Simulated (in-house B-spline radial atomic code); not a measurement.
## Rf⁺: [Rn] 5f14 6d1 7s2

Method: Dirac-Kohn-Sham BLYP, spherical fractional occupations, Fermi nucleus of rms radius 5.95324 fm. Calculated with a radial B-spline atomic code at the basis-set limit.

Effective charges: Z_r = [3n² - l(l+1)]/(2<r>) from the radius, Z_e = n√(-2ε) from the energy, and Slater's rules. Values are occupation-weighted means over j. An effective charge above Z reflects the relativistic contraction of the inner shells.

```tsv
shell	electrons	ε (eV)	<r> (bohr)	Z_r	Z_e	Slater
1s	2	-157140	0.01125	133.37	107.47	103.70
2s	2	-30836	0.04625	129.72	95.21	99.85
2p	6	-25132	0.04463	112.04	85.96	99.85
3s	2	-8082.6	0.1214	111.20	73.12	92.75
3p	6	-6511.8	0.1273	98.21	65.63	92.75
3d	10	-5074.5	0.1187	88.47	57.94	82.85
4s	2	-2207.4	0.2613	91.86	50.95	76.25
4p	6	-1688	0.2843	80.90	44.55	76.25
4d	10	-1160.1	0.2971	70.68	36.94	64.85
4f	14	-690.56	0.2857	63.01	28.50	53.45
5s	2	-528.51	0.5259	71.31	31.16	46.35
5p	6	-357.01	0.5945	61.40	25.61	46.35
5d	10	-176.55	0.6897	50.03	18.01	32.85
6s	2	-84.738	1.144	47.19	14.97	14.35
6p	6	-43.939	1.442	36.76	10.78	14.35
5f	14	-25.204	0.9456	33.31	6.81	21.45
7s	2	-12.398	3.039	24.19	6.68	4.00
6d	1	-9.3293	2.465	20.69	4.97	4.00
```

The least bound orbital is 6d5/2 at -8.888 eV, while the most diffuse is 7s1/2 (<r> = 3.039 bohr against 2.536 bohr): energy order and size order differ.

Spin-orbit splittings of the orbital energies (j = l + 1/2 above j = l - 1/2 when positive): 2p 7193 eV, 3p 1709 eV, 3d 317.6 eV, 4p 472.1 eV, 4d 81.68 eV, 4f 23.21 eV, 5p 126.7 eV, 5d 18.49 eV, 6p 20.51 eV, 5f 2.987 eV, 6d 1.103 eV.

For the 1s electron the small component carries 17.1 % of the norm, the zero-frequency Breit interaction raises the level by 794.6 eV, self-energy by 590.8 eV, and vacuum polarisation lowers it by 180 eV.

The density falls to 0.001 bohr⁻³ at 4.574 bohr; Σ<r²> = 71.906 bohr² gives, by the non-relativistic formula and without the paramagnetism of open shells, a Langevin diamagnetic susceptibility of -56.95×10⁻⁶ cm³/mol.

Time and hardware: the calculation behind this took 2.3 s on one thread (processor not recorded).
